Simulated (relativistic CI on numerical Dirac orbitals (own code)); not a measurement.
**Magnetism of Cf5+, 5f7, in a crystal field**

Calculated by Dirac-Coulomb-Breit CI, orbitals from a KLI potential per configuration, model QED (radiative potential, 1s self-energy scaled to tabulated hydrogen-like ionisation energies), valence Slater integrals scaled by 0.8, one configuration in a parametric crystal field (own radial code).

Field parameters in Wybourne normalisation; cubic f-shell fields have B⁴₄ = √(5/14) B⁴₀ and B⁶₄ = −√(7/2) B⁶₀. The field is a parameter set, without covalency.

S is read from ⟨S²⟩ = S(S + 1).

Powder χT (cm³ K mol⁻¹) by Van Vleck's formula, with temperature-independent terms:

| Field | 2 K | 5 K | 10 K | 20 K | 50 K | 100 K | 200 K | 300 K |
| --- | --- | --- | --- | --- | --- | --- | --- | --- |
| Oh, B40 = 3170, B60 = 3610 cm⁻¹ | 3.89 | 4.98 | 5.7 | 6.35 | 6.88 | 7.02 | 7.07 | 7.08 |
| Oh, B40 = -5880, B60 = 4040 cm⁻¹ | 5.18 | 5.62 | 5.83 | 6.09 | 6.57 | 6.87 | 7.01 | 7.04 |

Problem. For Oh, B40 = -5880, B60 = 4040 cm⁻¹: what effective moment follows at 300 K?

Solution. μ_eff = √(8χT) = 7.50 μB. The LS value g√(J(J + 1)) of the free ion's ⁸S°7/2 level is 7.94 μB. The level holds only 71 % of that term, so intermediate coupling accounts for much of any difference.
